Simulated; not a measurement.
The iodine ion I3+, configuration [Kr] 4d10 5s1 5p2 6s1 (not the ground configuration).

Method: scalar-relativistic Kohn-Sham, RPBE, spin-polarised, spherical densities, finite nucleus; open shells are filled with parallel spins first (spin-orbit coupling, left out, can overturn this in heavy ions); Fermi nuclear charge, rms radius 4.75 fm; computed with a radial shooting solver on a logarithmic mesh with Libxc functionals.

Energy parts (eV):
part                       energy
total                 -193563.043
kinetic                203168.058
electron-nucleus      -466450.539
Hartree                 74623.759
exchange-correlation    -4904.322

Orbitals (lengths in bohr, moments of r in powers of bohr; <r^-3> diverges for s and p1/2; r(max) is where P^2 peaks; r(90%) holds 90 % of the orbital's charge):
orbital	occ.	eigenvalue (eV)	r(90%)	<r^-3>	<r^4>	r(max)
1s up	1	-33023.41	0.0490	-	2.642e-06	0.01754
1s down	1	-33023.23	0.0490	-	2.642e-06	0.01754
2s up	1	-5135.155	0.181	-	0.0004502	0.09911
2s down	1	-5135.069	0.181	-	0.0004502	0.09911
2p up	3	-4612.685	0.167	5772	0.0003256	0.07949
2p down	3	-4612.558	0.167	5772	0.0003256	0.07949
3s up	1	-1067.401	0.461	-	0.01930	0.2856
3s down	1	-1067.247	0.461	-	0.01930	0.2856
3p up	3	-898.0901	0.468	1103	0.02029	0.2794
3p down	3	-897.9216	0.468	1103	0.02028	0.2794
3d up	5	-644.6864	0.453	152.0	0.01772	0.2318
3d down	5	-644.5286	0.453	152.0	0.01771	0.2318
4s up	1	-219.0693	1.07	-	0.5613	0.6803
4s down	1	-218.7041	1.06	-	0.5573	0.6806
4p up	3	-165.9881	1.16	215.3	0.7729	0.7147
4p down	3	-165.5710	1.15	215.7	0.7609	0.7150
4d up	5	-88.5263	1.39	22.47	1.615	0.7772
4d down	5	-87.7975	1.37	22.79	1.535	0.7765
5s up	1	-52.0369	2.55	-	18.47	1.637
5s down	0	-48.7675	2.54	-	18.08	1.630
5p up	2	-39.3026	2.93	31.34	31.90	1.844
5p down	0	-35.9275	2.90	31.66	30.67	1.851
5d up	0	-22.6839	4.00	2.592	108.0	2.411
6s up	1	-20.0735	5.27	-	339.4	3.612
6p up	0	-16.2086	6.05	8.252	583.6	4.104

The highest occupied level is 6s up at -20.074 eV. The configuration is held as typed, so some empty levels lie below it. The density falls to 0.001 e/bohr^3 at r = 4.58 bohr. Spin moment in Bohr magnetons: 4. Summed over all electrons, <r^2> = 45.83 bohr^2, which gives a Langevin (diamagnetic) susceptibility term of -36.3 x 10^-6 cm^3/mol.

Timing: the calculation behind this took 0.22 s (wall time) on one thread (processor not recorded).
